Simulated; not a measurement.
Reactions of C3H6F2Si (`C=CC[SiH](F)F`).

Computed with an electronic-structure code on PBE0-D4/def2-TZVP structures; ΔE is electronic, products minus reactants. CBS: MP2 limit from def2 TZ/QZ plus the TZ coupled-cluster correction, frozen cores. This one scheme is used for every species. Functionals use def2-TZVPP. Triplets are unrestricted, without spin–orbit coupling. For Ge outer-core shells are correlated without core-valence functions, which leaves a few kJ/mol of doubt a bond. Scalar relativity is left out up to krypton. One conformer a species, not always the lowest.

```json
{"reaction": "`C=CC[SiH](F)F` → `C=CCF` + `F[SiH]`", "PBE0-D4 (kJ/mol)": "449", "B2PLYP (kJ/mol)": "439", "ωB97X-V (kJ/mol)": "447", "MP2/CBS(def2) (kJ/mol)": "481", "CCSD(T)/CBS(def2) (kJ/mol)": "452"}
{"reaction": "`C=CC[SiH](F)F` + `[OH][GeH3]` → `F[SiH](F)[O][GeH3]` + `C=CC`", "PBE0-D4 (kJ/mol)": "-128", "B2PLYP (kJ/mol)": "-141", "ωB97X-V (kJ/mol)": "-136", "MP2/CBS(def2) (kJ/mol)": "-137", "CCSD(T)/CBS(def2) (kJ/mol)": "-138"}
{"reaction": "`C=CC[SiH](F)F` + `C=N` → `C=N[SiH](F)F` + `C=CC`", "PBE0-D4 (kJ/mol)": "-44", "B2PLYP (kJ/mol)": "-52", "ωB97X-V (kJ/mol)": "-48", "MP2/CBS(def2) (kJ/mol)": "-49", "CCSD(T)/CBS(def2) (kJ/mol)": "-47"}
{"reaction": "`C=CC[SiH](F)F` + `[NH2][GeH3]` → `F[SiH](F)[NH][GeH3]` + `C=CC`", "PBE0-D4 (kJ/mol)": "-78", "B2PLYP (kJ/mol)": "-85", "ωB97X-V (kJ/mol)": "-82", "MP2/CBS(def2) (kJ/mol)": "-84", "CCSD(T)/CBS(def2) (kJ/mol)": "-84"}
{"reaction": "`C=CC[SiH](F)F` + H₂ → `C=CC[SiH2]F` + H–F", "PBE0-D4 (kJ/mol)": "130", "B2PLYP (kJ/mol)": "139", "ωB97X-V (kJ/mol)": "138", "MP2/CBS(def2) (kJ/mol)": "139", "CCSD(T)/CBS(def2) (kJ/mol)": "136"}
{"reaction": "`C=CC[SiH](F)F` → `C=C[SiH](F)F` + `[CH2]` (triplet)", "PBE0-D4 (kJ/mol)": "445", "B2PLYP (kJ/mol)": "434", "ωB97X-V (kJ/mol)": "455", "MP2/CBS(def2) (kJ/mol)": "459", "CCSD(T)/CBS(def2) (kJ/mol)": "444"}
{"reaction": "`C=CC[SiH](F)F` → `F[Si]F` + `C=CC`", "PBE0-D4 (kJ/mol)": "158", "B2PLYP (kJ/mol)": "139", "ωB97X-V (kJ/mol)": "156", "MP2/CBS(def2) (kJ/mol)": "165", "CCSD(T)/CBS(def2) (kJ/mol)": "151"}
{"reaction": "`C=CC[SiH](F)F` + `[Cl][Al]([Cl])[Cl]` → `F[SiH](F)Cl` + `C=C[CH2][Al]([Cl])[Cl]`", "PBE0-D4 (kJ/mol)": "46", "B2PLYP (kJ/mol)": "56", "ωB97X-V (kJ/mol)": "52", "MP2/CBS(def2) (kJ/mol)": "48", "CCSD(T)/CBS(def2) (kJ/mol)": "54"}
{"reaction": "`C=CC[SiH](F)F` + `[CH3][AlH2]` → `F[SiH](F)[AlH2]` + `C=CCC`", "PBE0-D4 (kJ/mol)": "62", "B2PLYP (kJ/mol)": "68", "ωB97X-V (kJ/mol)": "64", "MP2/CBS(def2) (kJ/mol)": "77", "CCSD(T)/CBS(def2) (kJ/mol)": "68"}
```

Largest T1 diagnostic: 0.015, for `F[SiH]`.

Wall times of runs on species here (2 to 12 atoms): PBE0-D4/def2-TZVPP single point (22 runs), 0.05 to 8.5 s each on 2 to 4 threads; wB97X-V/def2-TZVPP single point (22 runs), 0.15 to 17 s each on 2 to 4 threads; CCSD(T)/def2-TZVPP single point (22 runs), 0.1 s to 9.8 min each on 2 to 4 threads, plus one NVIDIA H100 GPU for 2 of the runs; PBE0-D4/def2-TZVP relaxation (22 runs), 0.15 s to 4.6 min each on 2 to 4 threads, plus one NVIDIA H100 GPU for one of the runs; PBE0-D4/def2-TZVP vibrational analysis (21 runs), 0.15 s to 5.9 min each on 2 to 4 threads, plus one NVIDIA H100 GPU for one of the runs. They ran on various AMD EPYC, Arm Neoverse and Intel Xeon processors (where recorded). Some hosts and some GPUs were shared, and the program was a development build.
